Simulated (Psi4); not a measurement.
Here is a job for Psi4.
```
memory 2 GB

molecule mol {
-1 2
C    -2.190600   -0.095300    0.218000
C    -0.858500   -0.043400   -0.519600
C     0.318500    0.018700    0.448800
C     1.656000    0.070900   -0.280600
O     2.690100    0.126600    0.681200
H    -2.236900   -0.973200    0.857800
H    -3.016900   -0.139200   -0.487100
H    -2.315300    0.787600    0.840100
H    -0.837200    0.833500   -1.170700
H    -0.758800   -0.927800   -1.153100
H     0.236900    0.903200    1.081900
H     0.315200   -0.856800    1.099500
H     1.690000    0.957400   -0.931500
H     1.769200   -0.821900   -0.913700
H     3.538400    0.159800    0.229000
}

set {
  basis sto-3g
  reference uks
  scf_type pk
  puream true
  d_convergence 1e-8
  dft_radial_points 99
  dft_spherical_points 590
}

energy('revpbe')
print_variables()
```

Problem. Give the number of basis functions at the level REVPBE/STO-3G (Psi4 1.11).

Solution. 35

Problem. What is the computed total energy (REVPBE/STO-3G)?

Solution. -230.2480 Eh

Problem. Give the nuclear repulsion energy at the level REVPBE/STO-3G.

Solution. 185.5736 Eh

A gas-phase anion may not be bound at this level; its values then depend on the basis.

These values belong to the state on which the SCF converged, which isn't shown to be the lowest.
